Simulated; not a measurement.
A set of 12 reactions (ligand exchange), with CCSD(T)/CBS values in kJ/mol:

```
                                                                         reaction      ΔE
                                     `C[O][Sn][Cl]` + NH₃ → `C[O][Sn][NH2]` + HCl   105.3
                                                `CB(N)Cl` + H–F → `NB(F)Cl` + CH₄  -121.8
                          `BB[SiH2]C` + `C[SiH](O)F` → `BBO[SiH](C)F` + `C[SiH3]`  -124.8
                           `[SiH3]O[SiH2][SiH3]` + HBr → `[SiH3]O[SiH2]Br` + SiH₄  -114.3
         `N[SiH2][S][GeH3]` + `N[SiH](N)Cl` → `N[SiH2]N[SiH](N)Cl` + `[SH][GeH3]`    -0.9
                                  `C#C[SiH](Cl)OC` + H₂S → `CO[SiH](S)Cl` + `C#C`   -17.8
                `NC(=O)[SiH2]Cl` + `C[SiH](N)Cl` → `C[SiH](Cl)N[SiH2]Cl` + `NC=O`   -78.4
                                               `C[Si]C` + CH₃SH → `C[Si]SC` + CH₄  -136.8
            `[BH2][SnH2][C]#C` + `N=C([SiH3])S` → `BSC(=N)[SiH3]` + `C#[C][SnH3]`  -106.0
                           `C=N[SiH2]O[SiH3]` + CH₃SH → `CS[SiH2]O[SiH3]` + `C=N`   -19.3
`CO[SiH](Br)O[SiH3]` + `C=C[Si](O)(O)O` → `C=C[Si](O)(O)O[SiH3]` + `CO[SiH](O)Br`     1.2
                          `C=N[SiH2][SiH2]O` + CH₃NH₂ → `C=N[SiH2]NC` + `O[SiH3]`   -67.6
```

Program: an electronic-structure code. Geometries: PBE0-D4/def2-TZVP. ΔE: electronic, gas phase. CCSD(T)/CBS is the MP2 limit (def2-TZVPP, def2-QZVPP) plus CCSD(T) − MP2 in def2-TZVPP, frozen cores. This one scheme is used for every species. DFT in def2-TZVPP. B3LYP here is the variant with VWN-RPA as its local correlation; programs differ in this. Elements past krypton have def2 core potentials. For Br, Ge, Sn outer-core shells are correlated without core-valence functions, which leaves a few kJ/mol of doubt a bond. Scalar relativity is left out up to krypton. Each species was taken in one conformer, which may not be the lowest.

(1) Give the mean, mean absolute and largest difference (level minus CCSD(T)/CBS, kJ/mol) for: PBE-D4, B3LYP-D4, ωB97X-V, ωB97M-V, B2PLYP, PBE, r2SCAN, B3LYP, MP2/def2-TZVPP, SCS-MP2/def2-TZVPP, HF/def2-QZVPP, HF/CBS(def2), MP2/CBS(def2), CCSD/CBS(def2). (Estimate.)

The largest T1 diagnostic in the set is 0.017, for `C[O][Sn][NH2]` (customary mark 0.02).

CCSD(T)/CBS is a level of theory with its own doubt, and the functionals carry their triple-zeta basis error, so these figures describe this set and don't rank the functionals.

Answers

(1) The program gave:
| level | mean | mean absolute | largest |
| --- | --- | --- | --- |
| PBE-D4 | 4.3 | 9.5 | 23.1 |
| B3LYP-D4 | -0.5 | 4.2 | -11.9 |
| ωB97X-V | -0.1 | 2.8 | -9.0 |
| ωB97M-V | -1.7 | 2.9 | -8.7 |
| B2PLYP | -1.3 | 3.9 | -13.4 |
| PBE | 5.3 | 9.4 | 22.4 |
| r2SCAN | 0.4 | 5.9 | -14.0 |
| B3LYP | 1.0 | 4.8 | -17.6 |
| MP2/def2-TZVPP | -3.4 | 4.1 | -9.0 |
| SCS-MP2/def2-TZVPP | -3.2 | 5.3 | -12.2 |
| HF/def2-QZVPP | -4.0 | 14.0 | -27.7 |
| HF/CBS(def2) | -4.0 | 14.1 | -27.9 |
| MP2/CBS(def2) | -2.5 | 4.2 | -11.5 |
| CCSD/CBS(def2) | 0.2 | 2.2 | 5.3 |

Wall times of runs on species here (2 to 15 atoms): PBE-D4/def2-TZVPP single point (46 runs), 0.2 to 10 s each on 2 to 4 threads, plus one NVIDIA H100 GPU for 5 of the runs; B3LYP-D4/def2-TZVPP single point (46 runs), 0.25 to 18 s each on 2 to 4 threads, plus one NVIDIA H100 GPU for 5 of the runs; wB97X-V/def2-TZVPP single point (46 runs), 0.4 to 20 s each on 2 to 4 threads, plus one NVIDIA H100 GPU for 5 of the runs; CCSD(T)/def2-QZVPP single point (13 runs), 0.75 to 21 s each on 2 to 4 threads, plus one NVIDIA H100 GPU for 3 of the runs; MP2/def2-QZVPP single point (31 runs), 2.6 to 70 s each on 2 to 4 threads, plus one NVIDIA H100 GPU for 8 of the runs; PBE0-D4/def2-TZVP vibrational analysis (36 runs), 1.2 s to 6.4 min each on 2 to 4 threads, plus one NVIDIA H100 GPU for 3 of the runs. They ran on various AMD EPYC, Arm Neoverse and Intel Xeon processors (where recorded). Some hosts and some GPUs were shared, so the times are rough. The program was a development build.
